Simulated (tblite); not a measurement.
Parent: `[CH3:1][c:2]1[cH:3][p:4][cH:5][s:6]1`, C4H5PS.

Structures optimised with GFN2-xTB, isolated species. One conformer each, not checked by frequencies here.

| coordinate of the parent | value |
| --- | --- |
| C1–C2 | 1.491 Å |
| C2–C3 | 1.354 Å |
| C3–P4 | 1.767 Å |
| P4–C5 | 1.702 Å |
| C5–S6 | 1.714 Å |
| C2–S6 | 1.732 Å |
| C1–C2–C3 | 126.5° |
| C1–C2–S6 | 118.2° |
| C3–C2–S6 | 115.3° |
| C2–C3–P4 | 118.5° |
| C3–P4–C5 | 92.6° |
| P4–C5–S6 | 118.6° |
| C2–S6–C5 | 95.1° |

Question: In one relative the bonds that all share with the parent change as follows (parent's numbers): C1–C2 +0.017, C2–C3 +0.001, C3–P4 0.000, P4–C5 -0.001, C5–S6 -0.003, C2–S6 +0.003 Å. Which is it?
A. `[CH3:1][C:2](=[O:3])[c:4]1[cH:5][p:6][cH:7][s:8]1` with C1–C2–C4–C5 180°
B. `[CH3:1][C:2]([CH3:3])([CH3:4])[c:5]1[cH:6][p:7][cH:8][s:9]1`

Answer: B. The changes in all of them (Å):

```json
{"SMILES": "CC(=O)c1cpcs1", "C1–C2": "-0.019", "C2–C3": "+0.014", "C3–P4": "-0.011", "P4–C5": "+0.010", "C5–S6": "-0.008", "C2–S6": "-0.002"}
{"SMILES": "CC(C)(C)c1cpcs1", "C1–C2": "+0.017", "C2–C3": "+0.001", "C3–P4": "0.000", "P4–C5": "-0.001", "C5–S6": "-0.003", "C2–S6": "+0.003"}
```

Atoms are paired thus: CC(=O)c1cpcs1: C1 = C2, C2 = C4, C3 = C5, P4 = P6, C5 = C7, S6 = S8; CC(C)(C)c1cpcs1: C1 = C2, C2 = C5, C3 = C6, P4 = P7, C5 = C8, S6 = S9.

The numbers are calculated, not measured.

Run times: 3 timed runs behind this (GFN2-xTB geometry optimisation; inputs of 11 to 20 atoms) took 0.11 to 0.67 s of wall time each, on one thread of Arm Neoverse V1 or Arm Neoverse V2. The hosts were shared with other jobs.
